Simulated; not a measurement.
The radium ion Ra54+, configuration [Ar] 3d10 4s2 4p4.

All-electron calculation, scalar-relativistic Kohn-Sham, PBEsol, spin-polarised, spherical densities, finite nucleus; open shells are filled with parallel spins first (spin-orbit coupling, left out, can overturn this in heavy ions); Fermi nuclear charge, rms radius 5.7211 fm. Program: a radial shooting solver on a logarithmic mesh with Libxc functionals.

Energy parts (hartree):
part                       energy
total                 -22702.0824
kinetic                26543.7993
electron-nucleus      -53014.7073
Hartree                 4079.3899
exchange-correlation    -310.5643

Orbitals (lengths in bohr, moments of r in powers of bohr; <r^-3> diverges for s and p1/2; r(90%) holds 90 % of the orbital's charge):
orbital  occ.  eigenvalue (hartree)       <r^4>  <r^-3>  r(90%)  <1/r>
1s up       1             -3935.799   2.477e-07       -  0.0269  113.4
1s down     1             -3935.695   2.477e-07       -  0.0269  113.4
2s up       1             -812.8218  0.00003440       -  0.0953  26.75
2s down     1             -812.7627  0.00003440       -  0.0953  26.75
2p up       3             -702.7266  0.00002996   39510  0.0920  22.86
2p down     3             -702.6406  0.00002996   39500  0.0920  22.86
3s up       1             -279.3010    0.001143       -   0.228  10.05
3s down     1             -279.2144    0.001141       -   0.228  10.05
3p up       3             -248.0846    0.001289    9798   0.235  8.953
3p down     3             -247.9867    0.001286    9799   0.235  8.954
3d up       5             -220.1768   0.0009539    1138   0.220  8.348
3d down     5             -220.0859   0.0009517    1138   0.219  8.349
4s up       1             -134.4394     0.01604       -   0.437  4.901
4s down     1             -134.0286     0.01605       -   0.437  4.904
4p up       3             -122.7511     0.01908    3383   0.457  4.480
4p down     1             -122.3397     0.01912    3385   0.458  4.480

The highest occupied level is 4p down at -3329.0 eV. The density falls to 0.001 e/bohr^3 at r = 0.82 bohr. For comparison, the ionisation energy in NIST's Atomic Spectra Database is 3298 eV (theoretical). In exact Kohn-Sham theory the highest level is minus the ionisation energy, but local and semilocal functionals leave it too shallow, through self-interaction and a potential that decays too fast; potentials with the right tail come closer. The electron density at the nucleus is 4.848e+06 e/bohr^3 (large components only). Spin moment in Bohr magnetons: 2. Summed over all electrons, <r^2> = 1.180 bohr^2, which gives a Langevin (diamagnetic) susceptibility term of -0.935 x 10^-6 cm^3/mol. The spin density at the nucleus is -84.21 e/bohr^3 (1s -73.99, 2s 19.11, 3s 6.81, 4s -36.13).

Run time: the run behind this took 0.16 s of wall time on one thread (processor not recorded).
